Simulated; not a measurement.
Worked example: the step energy

An elementary step of CH3BClF, singlet (CH₃BClF ([CH3][B]([F])[Cl]) → CH₂BF ([CH2][B][F]) + HCl; B–Cl, C–H broken or loosened, Cl–H formed or tightened). “Start” and “end” are the PBE0-D4/def2-TZVP structures reached by relaxing down either side of its saddle point, with the molecules still in contact.

Program: an electronic-structure code. Basis: def2-TZVPP and def2-QZVPP. Cores are frozen in the correlated methods.

Energies in eV:

| quantity | end | start |
| --- | --- | --- |
| Hartree–Fock, triple zeta (X = 3) | -16961.23820 | -16964.62971 |
| Hartree–Fock, quadruple zeta (X = 4) | -16961.79994 | -16965.17557 |
| MP2 correlation, X = 3 | -19.36876 | -19.30260 |
| MP2 correlation, X = 4 | -21.03171 | -20.96776 |
| CCSD(T) correlation, X = 3 | -21.05532 | -20.94847 |

(1) Work out the step energy at the basis limit: extrapolate Hartree–Fock as E(X) = E∞ + A exp(−7.88 √X) and the MP2 correlation as E(X) = E∞ + B X^−2.97 (the exponents that Neese and Valeev fitted for def2-TZVPP and QZVPP), then add CCSD(T) − MP2 in triple zeta.

No T1 diagnostic of these runs exceeds 0.013.

Answers

(1) Each step is linear, so take the differences first (end − start): Hartree–Fock 3.39151 (X = 3) and 3.37563 (X = 4); MP2 correlation -0.06616 and -0.06395; CCSD(T) correlation -0.10685.
Two points give E∞ = E(4) + w [E(4) − E(3)], with w = 1/(exp(7.88 (2 − √3)) − 1) = 0.1377 for Hartree–Fock and w = 1/((4/3)^2.97 − 1) = 0.7407 for the correlation.
Hartree–Fock: 3.37563 + 0.1377 × (-0.01588) = 3.3734 eV.
MP2 correlation: -0.06395 + 0.7407 × 0.00221 = -0.0623 eV.
CCSD(T) − MP2: -0.10685 − (-0.06616) = -0.0407 eV.
Sum: 3.3734 + (-0.0623) + (-0.0407) = 3.2704 eV, or 75.42 kcal/mol. Plain CCSD(T) in triple zeta gives 3.2847 eV, so the larger basis shifts the result by -0.0143 eV.

Labels in which every atom is bracketed show which atoms are joined, not bond orders.

For scale, one of the runs: CCSD(T)/def2-TZVPP, 177 basis functions, launched by `dft run in.yaml --threads 2 --pin off --events-out ev --progress --plain --max-ram 4352MiB`. Hardware: 2 CPU threads of an Arm Neoverse V1, shared host. Wall time 47 s; peak host memory 1.7 GiB.
